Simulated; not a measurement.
`[NH2][V](=[O])([F])[Cl]`. Total charge 0; spin multiplicity 1.

Z-matrix (Å, degrees):
```
V
O 1 1.545
F 1 1.732 2 111.8
N 1 1.797 2 104.3 3 119.3
Cl 1 2.160 2 110.6 3 -123.1
H 4 1.009 1 125.4 2 2.6
H 4 1.012 1 121.8 2 -178.4
```

**Question.** List the harmonic frequencies (cm⁻¹, unscaled) at PBE0-D4/def2-TZVP. (Best estimate.)

**Answer.** The calculation gave: 168, 184, 222, 255, 291, 432, 473, 512, 645, 753, 806, 1162, 1523, 3557, 3680.

**Question.** Is this a minimum?

**Answer.** Yes, all 15 modes are real.

**Question.** Give the ideal-gas thermochemistry at 298.15 K and 1 bar (rigid rotor, harmonic oscillator; point group C1, symmetry number 1).

**Answer.** Zero-point energy 87.7 kJ/mol; H(298) − E = 107.4 kJ/mol; entropy 338.7 J/(mol·K), of which translation 170.3, rotation 114.3, vibration 54.2; G(298) − E = 6.4 kJ/mol.

**Question.** Rotational constants (cm⁻¹)?

**Answer.** 0.1254, 0.07495, 0.06875.

Wall times of runs on this molecule (7 atoms): PBE0-D4/def2-TZVP relaxation, 56 s; PBE0-D4/def2-TZVP vibrational analysis, 4.2 min. They ran on 4 threads of AMD EPYC 7571. The hosts were shared, and the program was a development build.
